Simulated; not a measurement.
Input (r2SCAN/def2-TZVP):

Input:
```yaml
crystal:
  periodic: [false, false, false]
  atoms:
    - {symbol: Tl, position_ang: [-0.00000000, -0.00000000, -0.43926089]}
    - {symbol: Cl, position_ang: [0.00000000, 0.00000000, 2.09294892]}
basis:
  gaussian:
    orbitals: def2-TZVP
hamiltonian:
  xc: {name: r2SCAN}
relax: {f_tol: 0.003, max_steps: 100}
```

End of the output:

```
mean field evaluation 32: about -17220.9978 eV, gradient 8.2e-6 eV
mean field -17220.99782781 eV, -632.8599973606 hartree, gradient 8.2e-6 eV, S^2 0.000000; 0 other end points of the search recorded, 0 dependent functions left out
the calculation of the forces begins
reference -17220.99784060 eV, -632.8599978305 hartree; 19, 19 occupied and 68, 68 virtual orbitals, 645 factors
relax step   3: F+E_penalty+E_count = -17220.99782781 eV  Δ(F+E_penalty+E_count) = -1.433e-4 eV  max|allowed force component| = 2.889e-3 eV/Å  Δτ_max = 0.0030 Å  (33 SCF iters, accepted)
integrals: 0.02 GiB planned
645 factors; their error is unknown
mean field: 0.20 GiB planned
mean field -17220.99782781 eV, -632.8599973606 hartree, gradient 8.2e-6 eV, S^2 0.000000; 1 other end points of the search recorded, 0 dependent functions left out
the calculation of the forces begins
reference -17220.99784060 eV, -632.8599978305 hartree; 19, 19 occupied and 68, 68 virtual orbitals, 645 factors
Total energy: -17220.99784060 eV, -632.8599978305 hartree
Atom 0 at    -0.000000    -0.000000    -0.425795 Å, force    -0.000000     0.000000     0.002889 eV/Å
Atom 1 at     0.000000     0.000000     2.079483 Å, force     0.000000    -0.000000    -0.002889 eV/Å
Dipole moment:     0.000000     0.000000    -0.916235 e Å
```
